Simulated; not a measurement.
Reaction (hydrogenolysis of the Al–Cl bond): `[CH3][Al]([Cl])[I]` + H₂ → `[CH3][AlH][I]` + HCl

Gas-phase electronic energies from the program, PBE0-D4/def2-TZVP geometries. CCSD(T)/CBS is the MP2 limit (def2-TZVPP, def2-QZVPP) plus CCSD(T) − MP2 in def2-TZVPP, frozen cores. This one scheme is used for every species. Functionals use def2-TZVPP. Elements past krypton have def2 core potentials. For I outer-core shells are correlated without core-valence functions, which leaves a few kJ/mol of doubt a bond.

`[CH3][Al]([Cl])[I]`:

Cartesian coordinates in Å:
```
C -0.042 0.697 -0.723
Al 0.091 -0.617 0.687
Cl 1.685 -0.565 2.042
I -1.568 -2.414 0.996
H -0.921 0.534 -1.349
H -0.096 1.703 -0.298
H 0.850 0.662 -1.356
```

H₂:

Cartesian coordinates in Å:
```
H -0.326 -0.063 -0.170
H 0.326 0.063 0.170
```

`[CH3][AlH][I]`:

Cartesian coordinates in Å:
```
C -0.003 -0.328 0.915
Al 0.229 0.345 -0.890
I -1.758 0.638 -2.351
H 0.576 -1.247 1.055
H -1.046 -0.538 1.154
H 0.379 0.396 1.642
H 1.623 0.734 -1.524
```

HCl:

Cartesian coordinates in Å:
```
Cl 0.074 -0.297 0.561
H -0.074 0.297 -0.561
```

| level | ΔE (kcal/mol) |
| --- | --- |
| revPBE | 33.4 |
| BLYP | 33.2 |

What does CCSD(T)/CBS give? (Estimate.)

Computed: +35.8 kcal/mol. The listed levels differ from it by -2.4, -2.6 kcal/mol.

Largest T1 diagnostic among the species: 0.008.

In def2-TZVPP, CCSD(T) changes the Hartree–Fock value by +1.9 kcal/mol (the triples alone add +0.8 kcal/mol) and MP2 changes it by +4.5 kcal/mol. The D4 term adds +1.8 kcal/mol with B3LYP and +1.0 kcal/mol with PBE0; it sums over pairs of atoms, weighted by their polarisabilities, and B3LYP, whose exchange is more repulsive, gets the larger term.

B3LYP here is the variant with VWN-RPA as its local correlation; programs differ in this.

CCSD(T)/CBS has its own doubt, a few kJ/mol and more with outer-core shells, so smaller differences from it don't rank the levels.

Wall-clock times of runs on species here (2 to 7 atoms): CCSD(T)/def2-QZVPP single point (2 runs), 0.15 to 0.95 s each; PBE0-D4/def2-TZVPP single point (4 runs), 0.05 to 3.7 s each; PBE0-D4/def2-TZVP relaxation (4 runs), 0.15 to 23 s each; MP2/def2-QZVPP single point (2 runs), 10 to 19 s each; CCSD(T)/def2-TZVPP single point (4 runs), 0.1 to 97 s each; PBE0-D4/def2-TZVP vibrational analysis (4 runs), 0.15 s to 2.1 min each. They ran on 2 threads (processor not recorded). The program was a development build.
